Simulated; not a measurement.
`[NH2][SnH]([OH])[Cl]` + `C[CH2][Zn][CH3]` → `[CH3][SnH]([NH2])[OH]` + `[CH3][Zn][CH2]Cl`  (redistribution)

Computed with an electronic-structure code on PBE0-D4/def2-TZVP structures; ΔE is electronic, products minus reactants. CCSD(T)/CBS is the MP2 limit (def2-TZVPP, def2-QZVPP) plus CCSD(T) − MP2 in def2-TZVPP, frozen cores. DFT in def2-TZVPP. def2 core potentials past Kr. For Sn outer-core shells are correlated without core-valence functions, which leaves a few kJ/mol of doubt a bond. Scalar relativity is left out up to krypton. One conformer a species, not always the lowest.

```json
{"species": "`[NH2][SnH]([OH])[Cl]`", "PBE energy (Eh)": "-806.68820"}
{"species": "`C[CH2][Zn][CH3]`", "PBE energy (Eh)": "-1898.12006"}
{"species": "`[CH3][SnH]([NH2])[OH]`", "PBE energy (Eh)": "-386.47924"}
{"species": "`[CH3][Zn][CH2]Cl`", "PBE energy (Eh)": "-2318.28359"}
```

Q: Work out ΔE.

A: ΔE = (-386.47924) + (-2318.28359) − (-806.68820) − (-1898.12006) = 0.04543 Eh = +1.24 eV. CCSD(T)/CBS gives +1.22 eV.

Largest T1 diagnostic among the species: 0.013.

In def2-TZVPP, CCSD(T) changes the Hartree–Fock value by −0.15 eV (the triples alone add −0.02 eV) and MP2 changes it by −0.12 eV. From PBE to PBE0 (25 % exact exchange), in def2-TZVPP and without D4, ΔE moves by +0.03 eV.

Wall-clock times of runs on species here (8 to 12 atoms): PBE0-D4/def2-TZVPP single point (4 runs), 2 to 11 s each on 2 to 4 threads; CCSD(T)/def2-TZVPP single point (2 runs), 70 s to 2.5 min each on 4 threads. They ran on various AMD EPYC and Arm Neoverse processors (where recorded). Some hosts were shared, so the times are rough. The program was a development build.
